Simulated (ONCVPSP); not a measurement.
neptunium (Np): ONCV pseudisation with LDA (Perdew-Wang 92), non-relativistic reference atom.

Input for ONCVPSP 4.0.1:

```
# ATOM AND REFERENCE CONFIGURATION
# atsym  z   nc   nv     iexc    psfile
  Np 93.00   13    5  -001012      upf
#
#   n    l    f
    1    0    2.00
    2    0    2.00
    2    1    6.00
    3    0    2.00
    3    1    6.00
    3    2   10.00
    4    0    2.00
    4    1    6.00
    4    2   10.00
    4    3   14.00
    5    0    2.00
    5    1    6.00
    5    2   10.00
    5    3    4.00
    6    0    2.00
    6    1    6.00
    6    2    1.00
    7    0    2.00
#
# PSEUDOPOTENTIAL AND OPTIMIZATION
# lmax
    3
#
#   l,   rc,      ep,       ncon, nbas, qcut
    0    3.15    0.00    5   10    3.60
    1    2.15    0.00    4    8    4.40
    2    2.65    0.00    4    7    3.60
    3    1.25    0.00    4    9    8.40
#
# LOCAL POTENTIAL
# lloc, lpopt,  rc(5),   dvloc0
    4    5    0.85    2.00
#
# VANDERBILT-KLEINMAN-BYLANDER PROJECTORs
# l, nproj, debl
    0    2    3.10
    1    1    1.60
    2    3    3.60
    3    1    1.20
#
# MODEL CORE CHARGE
# icmod, fcfact, rcfact
    3    2.00    1.40
#
# LOG DERIVATIVE ANALYSIS
# epsh1, epsh2, depsh
   -3.00    5.00    0.02
#
# OUTPUT GRID
# rlmax, drl
    6.00    0.01
#
# TEST CONFIGURATIONS
# ncnf
    4
# nvcnf
#   n    l    f
    5
    5    3    4.00
    6    0    2.00
    6    1    6.00
    6    2    1.00
    7    0    1.00
#
    5
    5    3    4.00
    6    0    2.00
    6    1    6.00
    6    2    1.00
    7    0    0.00
#
    5
    5    3    4.00
    6    0    2.00
    6    1    6.00
    6    2    0.00
    7    0    0.00
#
    5
    5    3    5.00
    6    0    2.00
    6    1    6.00
    6    2    0.00
    7    0    1.00
#
```

Command:

```bash
oncvpspnr.x < Np.dat > Np.out
```

The program printed (shortened: citation, most of the input echo, consistency checks and plot data are left out):

```
ONCVPSP  (Optimized Norm-Conservinng Vanderbilt PSeudopotential)
scalar-relativistic version 4.0.1

#   n    l    f        energy (Ha)
    1    0    2.00    -3.7733155E+03
    2    0    2.00    -6.5587957E+02
    2    1    6.00    -6.3493982E+02
    3    0    2.00    -1.6582502E+02
    3    1    6.00    -1.5552757E+02
    3    2   10.00    -1.3622804E+02
    4    0    2.00    -4.2002033E+01
    4    1    6.00    -3.7233725E+01
    4    2   10.00    -2.8322656E+01
    4    3   14.00    -1.5957904E+01
    5    0    2.00    -9.1784221E+00
    5    1    6.00    -7.3202734E+00
    5    2   10.00    -4.0670684E+00
    5    3    4.00    -4.1418837E-01
    6    0    2.00    -1.3618467E+00
    6    1    6.00    -8.4314939E-01
    6    2    1.00    -1.4321025E-01
    7    0    2.00    -1.3222917E-01

Reference configufation results
  iterations    26
  all-electron total energy (Ha)   -2.63253906D+04

Begin loop to  construct optimized pseudo wave functions
and semi-local pseudopoentials for all angular momenta

Calculating optimized projector #   1

 for l=   0

    Fraction of norm inside rc  0.989247
    Optimizing pswf for qcut=   3.60 a_B^-1,  ecut=   6.47 Ha
    Residual kinetic energy error=  2.34D-05 Ha

    Energy error per electron        Cutoff
         Ha          eV             Ha
         0.01000     0.27211        1.70
         0.00100     0.02721        3.88
         0.00010     0.00272        5.53
         0.00001     0.00027       14.10

Calculating optimized projector #   2

 for l=   0

    Fraction of norm inside rc  0.159759
    Optimizing pswf for qcut=   3.60 a_B^-1,  ecut=   6.47 Ha
    Residual kinetic energy error=  4.79D-05 Ha

    Energy error per electron        Cutoff
         Ha          eV             Ha
         0.01000     0.27211        1.52
         0.00100     0.02721        4.11
         0.00010     0.00272        5.94
         0.00001     0.00027       15.70

Calculating optimized projector #   1

 for l=   1

    Fraction of norm inside rc  0.716524
    Optimizing pswf for qcut=   4.40 a_B^-1,  ecut=   9.69 Ha
    Residual kinetic energy error=  8.74D-04 Ha

    Energy error per electron        Cutoff
         Ha          eV             Ha
         0.01000     0.27211        5.54
         0.00100     0.02721        9.59
         0.00010     0.00272       38.21
         0.00001     0.00027       46.88

   Wellstate for l =  2  n =  9
     eigenvalue =   3.4568
     asymptotic potential =   3.9568
     half-point radius =  4.4840

   Wellstate for l =  2  n = 11
     eigenvalue =   7.0568
     asymptotic potential =   7.5568
     half-point radius =  4.5772

Calculating optimized projector #   1

 for l=   2

    Fraction of norm inside rc  0.487194
    Optimizing pswf for qcut=   3.60 a_B^-1,  ecut=   6.49 Ha
    Residual kinetic energy error=  4.81D-05 Ha

    Energy error per electron        Cutoff
         Ha          eV             Ha
         0.01000     0.27211        3.72
         0.00100     0.02721        5.01
         0.00010     0.00272        6.27
         0.00001     0.00027        8.94

Calculating optimized projector #   2

 for l=   2

    Fraction of norm inside rc  0.181408
    Optimizing pswf for qcut=   3.60 a_B^-1,  ecut=   6.49 Ha
    Residual kinetic energy error=  1.02D-02 Ha

    Energy error per electron        Cutoff
         Ha          eV             Ha
         0.01000     0.27211        6.84
         0.00100     0.02721        9.07
         0.00010     0.00272       28.50
         0.00001     0.00027       33.83

Calculating optimized projector #   3

 for l=   2

    Fraction of norm inside rc  0.110488
    Optimizing pswf for qcut=   3.60 a_B^-1,  ecut=   6.49 Ha
    Residual kinetic energy error=  1.21D+00 Ha

    Energy error per electron        Cutoff
         Ha          eV             Ha
         0.01000     0.27211       12.64
         0.00100     0.02721       15.01
         0.00010     0.00272       34.05
         0.00001     0.00027       40.25

Calculating optimized projector #   1

 for l=   3

    Fraction of norm inside rc  0.581800
    Optimizing pswf for qcut=   8.39 a_B^-1,  ecut=  35.21 Ha
    Residual kinetic energy error=  3.08D-02 Ha

    Energy error per electron        Cutoff
         Ha          eV             Ha
         0.01000     0.27211       58.43
         0.00100     0.02721      205.72
         0.00010     0.00272      235.50
         0.00001     0.00027      340.43

Construct Vanderbilt / Kleinmman-Bylander projectors

B matrix Hermiticity error, ll=   0
   1   2    2.9986E-10

  Orthonormal projector coefficients  2.0070E+01  8.2474E-01

B matrix Hermiticity error, ll=   2
   1   2    6.1662E-08
   1   3   -3.1847E-07
   2   3   -3.3890E-07

  Orthonormal projector coefficients  1.3672E+01  2.3538E+00  3.5792E-01

Model core correction analysis
  based on d2Exc/dn_idn_j

d2excae - all-electron derivatives

   -1.584472D-02   -1.231943D-02   -1.017677D-02   -4.440776D-03
   -1.248570D-03
   -1.231926D-02   -1.922317D-02   -1.781880D-02   -9.152159D-03
   -1.712039D-03
   -1.017662D-02   -1.781878D-02   -1.786983D-02   -1.155518D-02
   -2.680677D-03
   -4.440645D-03   -9.152059D-03   -1.155495D-02   -1.545204D-02
   -1.101401D-02
   -1.248493D-03   -1.711973D-03   -2.680399D-03   -1.101089D-02
   -2.062912D-02

d2excps - pseudofunction derivatives with no core correction

   -3.911250D-02   -2.633195D-02   -1.662713D-02   -5.982888D-03
   -2.412533D-03
   -2.633294D-02   -2.442653D-02   -1.880213D-02   -9.108307D-03
   -2.350977D-03
   -1.662755D-02   -1.880208D-02   -2.028714D-02   -1.254966D-02
   -2.750628D-03
   -5.982889D-03   -9.108176D-03   -1.254949D-02   -1.582740D-02
   -1.103090D-02
   -2.412619D-03   -2.351046D-03   -2.750353D-03   -1.102778D-02
   -2.069651D-02

rms 2nd derivative error    6.519566E-03

rmatch, rhocmatch    1.2233    4.8561

Teter function model core charge with specified parameters

d2excps - pseudofunction derivatives with core correction

   -2.987452D-02   -2.062948D-02   -1.405240D-02   -5.400349D-03
   -1.915544D-03
   -2.062979D-02   -1.926125D-02   -1.669106D-02   -8.555037D-03
   -1.897120D-03
   -1.405244D-02   -1.669092D-02   -1.871004D-02   -1.204338D-02
   -2.616019D-03
   -5.400263D-03   -8.554862D-03   -1.204316D-02   -1.563735D-02
   -1.100188D-02
   -1.915510D-03   -1.897051D-03   -2.615739D-03   -1.099876D-02
   -2.065180D-02

rms 2nd derivative error    3.858934E-03

Pseudoatom total energy  -59.968770

Diagnostic tests using Vanderbilt-Kleinman-Bylander pseudopotentials
  1 or more projectors used as specified by nproj input data

   l    rcore       rmatch      e in        delta e   norm test  slope test

   0   3.1666658   3.2628127  -1.3618467   0.0000000   1.0000000   1.0000000
   0   3.1666658   3.2628127  -0.1322292   0.0000000   1.0000000   1.0000000

   1   2.1593919   2.2249557  -0.8431494   0.0000000   1.0000000   1.0000000

   2   2.6623233   2.7431572  -0.1432103   0.0000000   1.0000000   1.0000001
   2   2.6623233   2.7431572   3.4567897   0.0000000   1.0000002   1.0000002
   2   2.6623233   2.7431572   7.0567898   0.0000005   0.9999999   0.9999999

   3   1.2528966   1.2909372  -0.4141884  -0.0000002   1.0000000   0.9999997

 Testing for bound ghosts
   n   l    E NL Schr. Eq   E Basis Diag.   E Cutoff

       0                      -19.450805     44.99  WARNING - GHOST(-)
   1   0       -1.361847       -1.361836     44.99
       0                       -0.910439     44.99  WARNING - GHOST(-)
   2   0       -0.132229       -0.128530     44.99

       1                      -13.281065     47.75  WARNING - GHOST(-)
   2   1       -0.843149       -0.843101     47.75

   3   2       -0.143210       -0.141412     48.52

   4   3       -0.414189       -0.408344    247.34

 Testing for highly-localized positive-energy ghosts
       l    <radius>/rc     E Basis Diag.   E Cutoff

       2        0.256984        2.025628     48.52  WARNING - GHOST(+)

       3        0.890093       41.900213    247.34  WARNING - GHOST(+)

Test configuration 0

   n   l     f        eae           eps        diff
   1   0  2.0000-3773.31549759
   2   0  2.0000 -655.87957285
   2   1  6.0000 -634.93981558
   3   0  2.0000 -165.82502209
   3   1  6.0000 -155.52757403
   3   2 10.0000 -136.22803757
   4   0  2.0000  -42.00203347
   4   1  6.0000  -37.23372451
   4   2 10.0000  -28.32265644
   4   3 14.0000  -15.95790385
   5   0  2.0000   -9.17842207
   5   1  6.0000   -7.32027336
   5   2 10.0000   -4.06706843
   5   3  4.0000   -0.41418837   -0.41418857   -1.98D-07
   6   0  2.0000   -1.36184673   -1.36184673    0.00D+00
   6   1  6.0000   -0.84314939   -0.84314939    0.00D+00
   6   2  1.0000   -0.14321025   -0.14321025    2.92D-09
   7   0  2.0000   -0.13222917   -0.13222917    0.00D+00

    Total energies and differences
      AE_ref= -2.63253906D+04  AE_tst= -2.63253906D+04  dif=  0.00D+00
      PS_ref= -5.99687697D+01  PS_tst= -5.99687697D+01  dif= -2.13D-14
      PSP excitation error=  2.13D-14

Test configuration 1

   n   l     f        eae           eps        diff
   1   0  2.0000-3773.52599400
   2   0  2.0000 -656.08964196
   2   1  6.0000 -635.14991739
   3   0  2.0000 -166.03502647
   3   1  6.0000 -155.73758216
   3   2 10.0000 -136.43803331
   4   0  2.0000  -42.21204049
   4   1  6.0000  -37.44373057
   4   2 10.0000  -28.53265615
   4   3 14.0000  -16.16789555
   5   0  2.0000   -9.38822239
   5   1  6.0000   -7.53005568
   5   2 10.0000   -4.27678999
   5   3  4.0000   -0.62340398   -0.62418799   -7.84D-04
   6   0  2.0000   -1.57075154   -1.57131383   -5.62D-04
   6   1  6.0000   -1.05127470   -1.05128024   -5.54D-06
   6   2  1.0000   -0.34024594   -0.34014308    1.03D-04
   7   0  1.0000   -0.30078137   -0.30084033   -5.90D-05

    Total energies and differences
      AE_ref= -2.63253906D+04  AE_tst= -2.63251757D+04  dif=  2.15D-01
      PS_ref= -5.99687697D+01  PS_tst= -5.97538333D+01  dif=  2.15D-01
      PSP excitation error= -2.39D-05

Test configuration 2

   n   l     f        eae           eps        diff
   1   0  2.0000-3773.76942401
   2   0  2.0000 -656.33236336
   2   1  6.0000 -635.39269815
   3   0  2.0000 -166.27756897
   3   1  6.0000 -155.98013361
   3   2 10.0000 -136.68057763
   4   0  2.0000  -42.45456069
   4   1  6.0000  -37.68624936
   4   2 10.0000  -28.77516586
   4   3 14.0000  -16.41038824
   5   0  2.0000   -9.63032240
   5   1  6.0000   -7.77212235
   5   2 10.0000   -4.51874751
   5   3  4.0000   -0.86430991   -0.86624725   -1.94D-03
   6   0  2.0000   -1.81087250   -1.81230460   -1.43D-03
   6   1  6.0000   -1.28965166   -1.28964983    1.83D-06
   6   2  1.0000   -0.56146437   -0.56118806    2.76D-04

    Total energies and differences
      AE_ref= -2.63253906D+04  AE_tst= -2.63247856D+04  dif=  6.05D-01
      PS_ref= -5.99687697D+01  PS_tst= -5.93636393D+01  dif=  6.05D-01
      PSP excitation error= -1.45D-04

Test configuration 3

   n   l     f        eae           eps        diff
   1   0  2.0000-3774.14457946
   2   0  2.0000 -656.70862086
   2   1  6.0000 -635.76904211
   3   0  2.0000 -166.65192573
   3   1  6.0000 -156.35455823
   3   2 10.0000 -137.05541197
   4   0  2.0000  -42.82829549
   4   1  6.0000  -38.05999183
   4   2 10.0000  -29.14896341
   4   3 14.0000  -16.78407966
   5   0  2.0000  -10.00264820
   5   1  6.0000   -8.14440986
   5   2 10.0000   -4.89093398
   5   3  4.0000   -1.23188984   -1.23133372    5.56D-04
   6   0  2.0000   -2.17217916   -2.17271709   -5.38D-04
   6   1  6.0000   -1.64249942   -1.64209935    4.00D-04

    Total energies and differences
      AE_ref= -2.63253906D+04  AE_tst= -2.63240697D+04  dif=  1.32D+00
      PS_ref= -5.99687697D+01  PS_tst= -5.86480084D+01  dif=  1.32D+00
      PSP excitation error=  1.04D-04

Test configuration 4

   n   l     f        eae           eps        diff
   1   0  2.0000-3773.33169949
   2   0  2.0000 -655.88442529
   2   1  6.0000 -634.94708896
   3   0  2.0000 -165.81870229
   3   1  6.0000 -155.52165126
   3   2 10.0000 -136.22311971
   4   0  2.0000  -42.00041364
   4   1  6.0000  -37.23214376
   4   2 10.0000  -28.32096088
   4   3 14.0000  -15.95459738
   5   0  2.0000   -9.18705133
   5   1  6.0000   -7.33154239
   5   2 10.0000   -4.08655594
   5   3  5.0000   -0.47575064   -0.48133220   -5.58D-03
   6   0  2.0000   -1.46835720   -1.45644590    1.19D-02
   6   1  6.0000   -0.96538792   -0.96716114   -1.77D-03
   7   0  1.0000   -0.28324989   -0.28223641    1.01D-03

    Total energies and differences
      AE_ref= -2.63253906D+04  AE_tst= -2.63254061D+04  dif= -1.55D-02
      PS_ref= -5.99687697D+01  PS_tst= -5.99869300D+01  dif= -1.82D-02
      PSP excitation error=  2.67D-03
```

oncvpspnr.x prints “scalar-relativistic version” in its banner although the run is non-relativistic.

Note: ghosts flagged at negative energy: s at -529.3 eV, s at -24.8 eV, p at -361.4 eV; GHOST(+) flagged for d at 55.1 eV. A true bound ghost makes a file unfit for plane-wave use.

The run took about 17 s on one core of a shared server CPU.
